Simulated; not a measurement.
Reaction (ligand exchange at a Ge–Se bond): `[GeH3][Se][GeH3]` + `C1=CN1` → `[GeH3][N]1C=C1` + `[GeH3][SeH]`

Program: an electronic-structure code. Geometries: PBE0-D4/def2-TZVP. ΔE: electronic, gas phase. CBS: MP2 limit from def2 TZ/QZ plus the TZ coupled-cluster correction, frozen cores. Functionals use def2-TZVPP. For Ge, Se outer-core shells are correlated without core-valence functions, which leaves a few kJ/mol of doubt a bond. Scalar relativity is left out up to krypton.

`[GeH3][Se][GeH3]`:

Z-matrix (Å, degrees):
```
Ge
Se 1 2.354
H 1 1.534 2 106.0
H 1 1.537 2 110.0 3 119.6
H 1 1.537 2 110.0 3 -119.6
Ge 2 2.354 1 95.5 3 179.4
H 6 1.537 2 110.0 1 60.5
H 6 1.537 2 110.0 1 -60.2
H 6 1.534 2 106.0 1 -179.9
```

`C1=CN1`:

Cartesian coordinates in Å:
```
C -0.403 0.215 0.590
C 0.430 -0.603 0.093
N -0.373 0.174 -0.911
H -0.991 0.673 1.364
H 1.133 -1.414 0.096
H 0.204 0.956 -1.232
```

`[GeH3][N]1C=C1`:

Cartesian coordinates in Å:
```
Ge 0.116 -0.036 1.366
N -0.459 -0.688 -0.303
C -0.681 0.336 -1.381
C 0.393 -0.332 -1.490
H -1.135 0.204 2.229
H 0.916 1.280 1.207
H 0.997 -1.119 2.012
H -1.444 1.030 -1.681
H 1.297 -0.675 -1.958
```

`[GeH3][SeH]`:

Cartesian coordinates in Å:
```
Ge -0.056 0.445 -0.398
Se -0.634 -1.527 0.754
H 1.277 0.262 -1.139
H -1.198 0.669 -1.396
H 0.045 1.626 0.579
H 0.565 -1.476 1.600
```

(1) Is it downhill or uphill in electronic energy at CCSD(T)/CBS, and by how much? (An estimate is asked.)

(2) What do these levels give: revPBE-D4, CAM-B3LYP, MP2/def2-TZVPP, CCSD/def2-TZVPP, CCSD(T)/def2-TZVPP, MP2/CBS(def2)? (Best estimate.)

Largest T1 diagnostic among the species: 0.013.

## Answers

(1) The program gave: Uphill: ΔE = +18.7 kcal/mol.

(2) The calculation gave: revPBE-D4 17.9, CAM-B3LYP 17.2, MP2/def2-TZVPP 18.3, CCSD/def2-TZVPP 18.4, CCSD(T)/def2-TZVPP 18.1, MP2/CBS(def2) 18.9 kcal/mol.

Leaving LDA and LC-ωPBE aside and taking each functional with its dispersion term where it has one, the values, not all of them listed here, spread over 3.2 kcal/mol, from BLYP-D4 to HSE06-D4. LDA lies −0.9 kcal/mol from PBE without D4. From PBE to PBE0 (25 % exact exchange), in def2-TZVPP and without D4, ΔE moves by +1.4 kcal/mol. In def2-TZVPP, CCSD(T) changes the Hartree–Fock value by −1.4 kcal/mol (the triples alone add −0.4 kcal/mol) and MP2 changes it by −1.1 kcal/mol.

Wall-clock times of runs on species here (6 to 9 atoms): revPBE-D4/def2-TZVPP single point (4 runs), 0.75 to 2.2 s each; BLYP-D4/def2-TZVPP single point (4 runs), 0.75 to 2.3 s each; PBE-D4/def2-TZVPP single point (4 runs), 0.9 to 2.8 s each; PBE0-D4/def2-TZVPP single point (4 runs), 0.85 to 3.2 s each; CCSD(T)/def2-TZVPP single point (4 runs), 6.5 s to 3.1 min each; PBE0-D4/def2-TZVP vibrational analysis (4 runs), 23 s to 2.4 min each. They ran on 2 to 4 threads of Arm Neoverse N1 or Arm Neoverse V2. The hosts were shared, and the program was a development build.
